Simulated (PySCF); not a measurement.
PySCF was given this input:
```python
from pyscf import gto, scf, ci

mol = gto.M(
    atom='''
O    -1.05434669   -0.40745506   -0.12561844
C    -0.10444344    0.40406092   -0.04683357
O     1.11194808    0.18461227    0.15144752
H    -0.91558100   -1.37692343   -0.02991756
H    -0.37817902    1.46306326   -0.16957957
H     1.45960960   -0.72776304    0.27386588
''',
    basis='def2-svp',
    charge=1,
    verbose=4,
    max_memory=1800,
)

mf = scf.RHF(mol)
mf.kernel()

myci = ci.CISD(mf, frozen=3)
myci.kernel()
print('E(CISD) = %.10f' % myci.e_tot)
```

**Question.** What does this run give for the SCF-reference Mulliken (on the basis functions themselves) charges in atom order, total energy, number of basis functions, SCF-reference HOMO-LUMO gap?

**Answer.** 
```yaml
SCF-reference Mulliken (on the basis functions themselves) charges in atom order: O1 -0.18, C2 0.58, O3 -0.18, H4 0.30, H5 0.19, H6 0.30
total_energy: -189.3726 Eh
number_of_basis_functions: 57
SCF-reference HOMO-LUMO gap: 19.10 eV
```
